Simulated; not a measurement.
The same path of CH5FOSeSi (10 atoms, charge 0, multiplicity 1) was run 3 times with different band settings. Lost on the way: Si4–H8. Made: Se5–H8.

The calculation used RKS PBE0-D4/def2-SVP.

Relaxed end points:

```xyz
10
Properties=species:S:1:pos:R:3
F -1.896 0.869 0.729
C -0.627 0.760 1.223
O -0.076 -0.447 0.875
Si 0.115 -1.018 -0.690
Se 1.110 0.523 -2.043
H -0.675 0.812 2.323
H -0.040 1.604 0.815
H 0.954 -2.231 -0.531
H -1.186 -1.317 -1.346
H 2.403 0.395 -1.353
```

```xyz
10
Properties=species:S:1:pos:R:3
F -2.205 0.466 1.509
C -0.917 0.840 1.251
O -0.084 -0.244 1.276
Si -0.011 -1.499 0.115
Se 1.619 -0.031 -1.529
H -0.605 1.550 2.038
H -0.913 1.338 0.259
H 1.345 -0.832 -2.732
H -1.041 -0.911 -0.887
H 2.896 -0.727 -1.297
```

Common settings: movable images 7; climbing image yes; spring 5.0 eV/Å²; optimiser quadratic models (default); start path through a guess of the saddle point; force threshold 0.05 eV/Å; end points relaxed.

| run | iteration limit |
| --- | --- |
| 1 | 48 |
| 2 | 6 |
| 3 | 6 |

(1) What does each run give, and how far can it be trusted?

Results:

(1) Run 1: converged after 20 iterations, highest image 2.565 eV above the first end. Neighbouring images differ by up to 1.4 eV, so the band resolves the path poorly. A vibrational analysis at the climbing image gives one clearly imaginary mode, 495i cm⁻¹: a first-order saddle point.
Run 2: not converged after 6 iterations, highest image 2.650 eV above the first end. The band didn't meet its force threshold, so its energies are provisional: the largest band force was still 0.79 eV/Å, and over the last iterations the top moved between 2.51 and 2.65 eV.
Run 3: not converged after 6 iterations, highest image 2.650 eV above the first end. The band didn't meet its force threshold, so its energies are provisional: the largest band force was still 0.79 eV/Å, and over the last iterations the top moved between 2.51 and 2.65 eV.
The orbitals stay closed-shell, which can raise the energy where a bond breaks towards radicals; this wasn't checked here.

Time and hardware: 6 timed runs behind this (2 unconverged or failed) lasted 64 s to 8.2 min of wall time each (median 2.5 min), on 2 threads of Arm Neoverse V1. For example: PBE0-D4/def2-SVP relaxation (2 runs, 10 atoms), 64 to 89 s each; PBE0-D4/def2-SVP vibrational analysis, 2.4 min; PBE0-D4/def2-SVP path search (10 atoms), 8.2 min. Launch command: `dft run input.yaml --threads 2 --pin off --max-ram 3072MiB --backend cpu --events-out ev --progress --plain --runs-dir out`. Each time covers all that its run computed. The hosts were shared, and the program was a development build.
